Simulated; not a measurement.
Ionisation ladder of terbium, from Tb to Tb2+. Each ion is in the ground configuration listed by NIST, and IE = E(next ion) - E(this ion). Calculated with a radial shooting solver on a logarithmic mesh with Libxc functionals: Dirac Kohn-Sham, PBE, spin-unpolarised, spherical densities, point nucleus; open shells fill j = l - 1/2 first.

| species | configuration | E (hartree) | IE, Delta-SCF (eV) | -e(HOMO) (eV) | HOMO | <r> HOMO (bohr) | IE, NIST (eV) | kind | error (eV) |
|---|---|---|---|---|---|---|---|---|---|
| Tb | [Xe] 4f9 6s2 | -11718.9325 | 6.163 | 2.546 | 4f7/2 | 0.925 | 5.864 | exp. | +0.299 |
| Tb+ | [Xe] 4f9 6s1 | -11718.7060 | 11.518 | 8.733 | 6s1/2 | 3.77 | 11.51 | semi-emp. | +0.005 |
| Tb2+ | [Xe] 4f9 | -11718.2828 | 24.725 | 16.323 | 4f7/2 | 0.905 | 21.82 | semi-emp. | +2.905 |

Reference values: NIST Atomic Spectra Database (exp. = measured, semi-emp. = semi-empirical, theory = theoretical value adopted there). Errors are taken from the NIST values before rounding. The ionisation energy per charge of the ion left behind rises most, in proportion, at Tb2+ ([Xe] 4f9), from 5.759 to 8.242 eV. Against the entries that are not theoretical the mean signed error is +6.2 % and the largest +13.3 %. Spin polarisation and multiplet splitting are left out, so open shells lie too high by an amount that depends on their filling.

Beside tabulated values, note that spin-unpolarised runs miss the spin-polarisation part of the exchange energy of open shells.

Run times: 4 timed runs behind this needed 0.14 to 2.6 s of wall time each, on one thread (processor not recorded).
